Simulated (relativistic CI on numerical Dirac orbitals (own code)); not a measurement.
## Forbidden lines of Lv LVII

Computed by Dirac-Coulomb-Breit CI, orbitals from a KLI potential per configuration, model QED (radiative potential, 1s self-energy scaled to tabulated hydrogen-like ionisation energies up to Z = 110 and extrapolated), unscaled Slater integrals (own radial code, finite nucleus).

Configurations in the expansion (outside the closed core [Kr]): 4d10 4f14, 4d10 4f13 5s, 4d10 4f12 5s2, 4d10 4f13 5p, 4d10 4f12 5s 5p, 4d9 4f14 5s, 4d9 4f13 5s2, 4d10 4f13 5d, 4d10 4f12 5s 5d, 4d10 4f12 5p2, 4d9 4f13 5s 5p, 4d9 4f14 5p, 4d10 4f13 5f, 4d10 4f12 5p 5d, 4d8 4f14 5s2, 4d10 4f13 6s. Levels of other configurations are missing.

```tsv
λ vac (Å)	Lower	Upper	Type	A (s⁻¹)	log gf
13.149	4d10 4f13 5s 3F°_4 [2]	4d10 4f12 5s 5p 3P°_2 [132]	E2	1.13e+09	-3.83
13.154	4d10 4f13 5s 3F°_3 [5]	4d10 4f12 5s 5p 1P°_1 [182]	E2	9.64e+08	-4.12
13.256	4d10 4f13 5s 3F°_4 [2]	4d10 4f12 5s 5p 3H°_6 [127]	E2	1.57e+08	-4.27
13.267	4d10 4f13 5s 1F°_3 [3]	4d10 4f12 5s 5p 3F°_2 [129]	E2	9.57e+08	-3.90
13.271	4d10 4f13 5s 3F°_4 [2]	4d10 4f12 5s 5p 3F°_4 [125]	E2	8.25e+08	-3.71
13.277	4d10 4f13 5s 3F°_3 [5]	4d10 4f12 5s 5p 1F°_3 [170]	E2	9.86e+08	-3.74
13.293	4d10 4f13 5s 3F°_4 [2]	4d10 4f12 5s 5p 3G°_4 [124]	E2	3.62e+08	-4.06
13.313	4d10 4f13 5s 1F°_3 [3]	4d10 4f12 5s 5p 3G°_4 [124]	E2	1.84e+09	-3.36
13.343	4d10 4f13 5s 3F°_2 [4]	4d10 4f12 5s 5p 5G°_3 [160]	E2	6.90e+08	-3.89
19.478	4d10 4f13 5s 3F°_2 [4]	4d10 4f12 5s 5p 3P°_0 [83]	E2	2.01e+08	-4.94
19.962	4d10 4f13 5s 3F°_4 [2]	4d10 4f12 5s 5p 3K°_6 [59]	E2	8.98e+07	-4.16
20.072	4d10 4f13 5s 3F°_2 [4]	4d10 4f12 5s 5p 3F°_2 [73]	E2	1.35e+08	-4.39
20.395	4d10 4f13 5s 3F°_4 [2]	4d10 4f12 5s 5p 5I°_5 [47]	E2	4.31e+07	-4.53
20.442	4d10 4f13 5s 1F°_3 [3]	4d10 4f12 5s 5p 5I°_5 [47]	E2	1.72e+07	-4.93
33.897	4d10 4f12 5s 5p 5G°_6 [30]	4d10 4f12 5s 5p 5I°_8 [120]	E2	9.41e+07	-3.56
33.930	4d10 4f12 5s 5p 3K°_6 [59]	4d10 4f12 5s 5p 3K°_8 [175]	E2	5.81e+07	-3.77
34.086	4d10 4f12 5s 5p 3H°_6 [36]	4d10 4f12 5s 5p 3H°_6 [127]	M1	7.25e+07	-3.78
34.695	4d10 4f12 5s 5p 3K°_7 [64]	4d10 4f12 5s 5p 3K°_8 [175]	M1	1.80e+08	-3.26
34.718	4d10 4f12 5s 5p 3I°_7 [34]	4d10 4f12 5s 5p 5I°_8 [120]	E2	4.02e+07	-3.91
34.718	4d10 4f12 5s 5p 3I°_7 [34]	4d10 4f12 5s 5p 5I°_8 [120]	M1	1.79e+08	-3.26
```

Terms are leading LS components. Brackets give the number of a level in order of energy, since labels repeat. The list gives strong lines, with weight on those to low levels, among the lowest 200 of 1500 levels, so that lines to higher ones, which can be the strongest, are missing. Levels whose partners in the same complex of configurations lie outside the list can be far off, and so can their lines. Rates are taken at the computed energies, electric ones in the length gauge.

At this charge energies of transitions that change n are usually good to better than 1 %, and those within a shell (Δn = 0) to a few per cent.

LS names give the leading component of a level, which can be under half, so a name can repeat, a term be missing and a line seem to break the LS rules.

Time and hardware: the calculation behind this took 1.5 s of wall time on one thread (processor not recorded).
